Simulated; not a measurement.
Species: Se III. Configuration: [Ar] 3d10 4s1.5 4p2 4f0.5 (fractional occupations, a model configuration). All-electron calculation, Dirac Kohn-Sham, PBEsol, spin-unpolarised, spherical densities, point nucleus; open shells fill j = l - 1/2 first. Program: a radial shooting solver on a logarithmic mesh with Libxc functionals.

Spin-orbit splittings of the eigenvalues, e(l+1/2) - e(l-1/2), with zeta = 2 splitting/(2l+1) and mean radii in bohr:

[
 {"shell": "2p", "occ.": "6", "splitting (eV)": "41.72", "zeta (eV)": "27.81", "<r> j=l-1/2": "0.1686", "<r> j=l+1/2": "0.1724"},
 {"shell": "3p", "occ.": "6", "splitting (eV)": "5.881", "zeta (eV)": "3.921", "<r> j=l-1/2": "0.5823", "<r> j=l+1/2": "0.5928"},
 {"shell": "3d", "occ.": "10", "splitting (eV)": "0.9000", "zeta (eV)": "0.3600", "<r> j=l-1/2": "0.6248", "<r> j=l+1/2": "0.6290"},
 {"shell": "4p", "occ.": "2", "splitting (eV)": "0.5593", "zeta (eV)": "0.3729", "<r> j=l-1/2": "1.909", "<r> j=l+1/2": "1.937"},
 {"shell": "4d", "occ.": "0", "splitting (eV)": "0.04463", "zeta (eV)": "0.01785", "<r> j=l-1/2": "2.938", "<r> j=l+1/2": "2.950"},
 {"shell": "4f", "occ.": "0.5", "splitting (eV)": "0.0001173", "zeta (eV)": "0.00003350", "<r> j=l-1/2": "6.217", "<r> j=l+1/2": "6.217"}
]

Time and hardware: the run behind this took 0.12 s of wall time on one thread of AMD EPYC 7R43. The host was shared, so the time is rough.
